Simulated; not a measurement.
Values are calculated unless marked as measured or tabulated.
Ionisation of the curium ion Cm+, [Rn] 5f7 7s2, to [Rn] 5f8 as the strength of local exchange is varied. Code: a radial shooting solver on a logarithmic mesh with Libxc functionals. Model: Dirac Kohn-Sham, Slater X-alpha exchange (alpha = 2/3 is LDA exchange), no correlation, spin-unpolarised, spherical densities, point nucleus; open shells fill j = l - 1/2 first.

alpha,E(Cm+) (hartree),exchange (hartree),IE (eV),-e of the level emptied (eV),<r> of it (bohr)
0.626,-31310.5938,-461.9136,11.111,9.482 (7s1/2),3.542
0.667,-31340.8620,-492.6578,10.809,9.748 (7s1/2),3.512
0.728,-31385.9510,-538.5101,10.332,10.150 (7s1/2),3.468
0.799,-31438.5157,-592.0464,9.734,10.628 (7s1/2),3.418
0.931,-31536.4816,-692.0558,8.509,11.545 (7s1/2),3.330
0.989,-31579.6258,-736.1953,7.927,11.960 (7s1/2),3.292

NIST Atomic Spectra Database: 12.4 +/- 0.4 eV (semi-empirical). The central value is not met in this range of alpha. Spin polarisation and multiplet splitting are left out, so open shells lie too high by an amount that depends on their filling.

Beside tabulated values, note that spin-unpolarised runs miss the spin-polarisation part of the exchange energy of open shells.

Time and hardware: 12 timed runs behind this needed 0.28 to 0.4 s of wall time each (median 0.31 s), on one thread (processor not recorded).
